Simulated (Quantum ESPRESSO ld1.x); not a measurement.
Q: The table gives one normalised radial function P(r) = r R(r) of Md in [Rn] 5f13 7s1 6d1 (r in bohr). All-electron calculation, non-relativistic Kohn-Sham, LDA (Slater exchange, Perdew-Zunger correlation), spin-polarised, spherical densities, point nucleus; open shells are filled with parallel spins first (spin-orbit coupling, left out, can overturn this in heavy ions); relativity is left out, which matters for an element this heavy. Program: ld1.x of Quantum ESPRESSO 7.5.

r	P
0.0008209	0.0000
0.001142	0.0000
0.001588	0.0000
0.002209	0.0000
0.003073	0.0001
0.004274	0.0002
0.005946	0.0006
0.00827	0.0014
0.0115	0.0033
0.016	0.0077
0.02226	0.0168
0.03096	0.0339
0.04306	0.0605
0.0599	0.0907
0.08332	0.1015
0.1159	0.0569
0.1612	-0.0501
0.2242	-0.1387
0.3119	-0.0800
0.4338	0.1140
0.6034	0.2161
0.8394	0.0573
1.168	-0.2437
1.624	-0.4732
2.259	-0.5460
3.142	-0.4955
4.371	-0.3814
6.079	-0.2404
8.456	-0.1119
11.76	-0.0344
16.36	-0.0063

Which n and l does it have? It may be an empty orbital.

A: n = 6, l = 2: the number of nodes gives n - l - 1 = 3, the rise at small r (about r^(l+1)) gives l, and the extent must fit the shell. The curve is that of 6d up; the table hardly tells the two spins apart. 6d up: eigenvalue -1.684 eV, 3 radial nodes at r = 0.140, 0.361, 0.898 bohr, <r> = 3.51 bohr, 90 % of the charge inside 5.90 bohr.

The calculation behind this needed 1.1 s of wall time on one thread (processor not recorded).
